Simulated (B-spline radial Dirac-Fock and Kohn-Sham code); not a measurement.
The computed values come from a B-spline atomic structure program: configuration-average Dirac-Fock orbitals.

Q: This computed X-ray form factor belongs to an atom or ion in its tabulated ground configuration. Which?

| sin θ/λ (Å⁻¹) | f₀ |
| --- | --- |
| 0.15 | 33.548 |
| 0.35 | 31.680 |
| 0.4 | 31.033 |
| 1.1 | 20.257 |
| 1.2 | 18.971 |
| 1.4 | 16.705 |
| 2 | 11.594 |
| 3.5 | 5.593 |
| 5 | 4.015 |

A: Tb³¹⁺, with 34 electrons in [Ar] 3d10 4s2 4p4. f₀ tends to the number of electrons as s goes to zero, which the first rows give only roughly, and the rate of fall reflects the nuclear charge, 65.

Q: This computed X-ray form factor belongs to an atom or ion in its tabulated ground configuration. Which?

| sin θ/λ (Å⁻¹) | f₀ |
| --- | --- |
| 0.08 | 19.991 |
| 0.23 | 19.928 |
| 0.32 | 19.861 |
| 0.45 | 19.726 |
| 0.74 | 19.273 |
| 1.23 | 18.089 |
| 1.73 | 16.486 |
| 2.42 | 13.991 |
| 2.86 | 12.428 |

A: Lr⁸³⁺, with 20 electrons in [Ar] 3d2. f₀ tends to the number of electrons as s goes to zero, which the first rows give only roughly, and the rate of fall reflects the nuclear charge, 103.

Q: This computed X-ray form factor belongs to an atom or ion in its tabulated ground configuration. Which?

```csv
sin θ/λ (Å⁻¹),f₀
0.1,7.987
0.45,7.740
1.2,6.387
1.4,5.920
1.6,5.442
1.8,4.969
2.5,3.506
3.5,2.187
6,1.204
```

A: Rb²⁹⁺, with 8 electrons in [He] 2s2 2p4. f₀ tends to the number of electrons as s goes to zero, which the first rows give only roughly, and the rate of fall reflects the nuclear charge, 37.

Q: This computed X-ray form factor belongs to an atom or ion in its tabulated ground configuration. Which?

| sin θ/λ (Å⁻¹) | f₀ |
| --- | --- |
| 0.05 | 43.944 |
| 0.1 | 43.779 |
| 0.2 | 43.125 |
| 0.7 | 35.016 |
| 0.9 | 30.788 |
| 1.6 | 19.375 |
| 2.5 | 13.206 |
| 4 | 7.200 |
| 6 | 4.499 |

A: Bi³⁹⁺, with 44 electrons in [Kr] 4d8. f₀ tends to the number of electrons as s goes to zero, which the first rows give only roughly, and the rate of fall reflects the nuclear charge, 83.

Q: This computed X-ray form factor belongs to an atom or ion in its tabulated ground configuration. Which?

```tsv
sin θ/λ (Å⁻¹)	f₀
0.1	66.307
0.25	62.896
0.3	61.249
0.8	40.845
1	34.115
1.1	31.274
1.8	18.733
2	16.862
4	8.192
```

A: Ac²²⁺, with 67 electrons in [Kr] 4d10 4f14 5s2 5p5. f₀ tends to the number of electrons as s goes to zero, which the first rows give only roughly, and the rate of fall reflects the nuclear charge, 89.
